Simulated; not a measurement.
Reactions of C₂H₆AlClO, SMILES `C[O][AlH][CH2]Cl`.

Isolated molecules relaxed with PBE0-D4/def2-TZVP; ΔE leaves out vibrations. CBS: MP2 limit from def2 TZ/QZ plus the TZ coupled-cluster correction, frozen cores. This one scheme is used for every species. For Br outer-core shells are correlated without core-valence functions, which leaves a few kJ/mol of doubt a bond. Scalar relativity is left out up to krypton. One conformer a species, not always the lowest. Close contacts that the SMILES don't draw, and that count in the energies: Cl···Al 2.55 Å in `C[O][AlH][CH2]Cl`; Cl···B 2.18 Å in `[AlH2][BH]CCl`.

Problem. Order these by ΔE at CCSD(T)/CBS, lowest first. (Best estimate.)
A. `C[O][AlH][CH2]Cl` + NH₃ → `C[O][AlH][NH2]` + `CCl`
B. `C[O][AlH][CH2]Cl` + `C=CC` → `C/C=C/CCl` + `C[O][AlH2]`
C. `C[O][AlH][CH2]Cl` + HCl → `ClCCl` + `C[O][AlH2]`
D. `C[O][AlH][CH2]Cl` + HBr → `C[O][AlH][Br]` + `CCl`
E. `C[O][AlH][CH2]Cl` + CH₃OH → `C[O][AlH][O]C` + `CCl`
F. `C[O][AlH][CH2]Cl` + `[BH2][AlH2]` → `C[O][AlH2]` + `[AlH2][BH]CCl`

Solution. D (-171.3 kJ/mol), E (-133.7 kJ/mol), A (-90.3 kJ/mol), F (-7.5 kJ/mol), B (+28.2 kJ/mol), C (+77.4 kJ/mol).

Largest T1 diagnostic: 0.012, for `C[O][AlH2]`.

Wall times of runs on species here (2 to 12 atoms): PBE0-D4/def2-TZVP relaxation (15 runs), 0.65 s to 3.3 min each; PBE0-D4/def2-TZVP vibrational analysis (13 runs), 1.5 s to 2.7 min each. They ran on 2 to 4 threads of various AMD EPYC, Arm Neoverse and Intel Xeon processors (where recorded). Some hosts were shared, so the times are rough. The program was a development build.
